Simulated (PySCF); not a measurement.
These 2 structures share the formula CH5BF3N. The calculation used PBE0-D3(BJ)/def2-SVP geometry optimisation, gas phase in PySCF 2.14.0. Energies are electronic, without zero-point or thermal terms, for one conformer each. No frequencies were run at this level. Point groups hold within 0.08 Å.

Task: Order them by energy at this level, lowest first, and give relative energies in kcal/mol.
A. B(NH2Me)F3, `CN->B(F)(F)F`
B. `[NH3+][BH2-]C(F)(F)F`

Result: A (0.0), B (110.3).

| SMILES | E (Eh) | E rel (kcal/mol) | dipole (D) | point group | A, B, C (MHz) |
| --- | --- | --- | --- | --- | --- |
| CN->B(F)(F)F | -419.71764 | 0.0 | 6.27 | Cs | 4695, 2659, 2637 |
| [NH3+][BH2-]C(F)(F)F | -419.54184 | 110.3 | 6.20 | Cs | 5169, 2607, 2572 |

Task: How do the relative energies change in single points at CAM-B3LYP/def2-SVPD (no added dispersion term) on the same geometries?

Result: 
```csv
SMILES,PBE0-D3(BJ)/def2-SVP (kcal/mol),CAM-B3LYP/def2-SVPD (kcal/mol),shift
CN->B(F)(F)F,0.0,0.0,0.0
[NH3+][BH2-]C(F)(F)F,110.3,112.3,+2.0
```

Each column counts from its own lowest isomer. The order is unchanged; the largest shift is 2.0 kcal/mol.

Wall-clock times with 11 atoms in the input: PBE0-D3(BJ)/def2-SVP geometry optimisation (2 runs), 24 to 45 s each; TDDFT CAM-B3LYP/def2-SVPD (2 runs), 32 to 59 s each. They ran on one thread of Arm Neoverse V1 (where recorded). Each time covers all that its run computed. Some hosts were shared with other jobs.
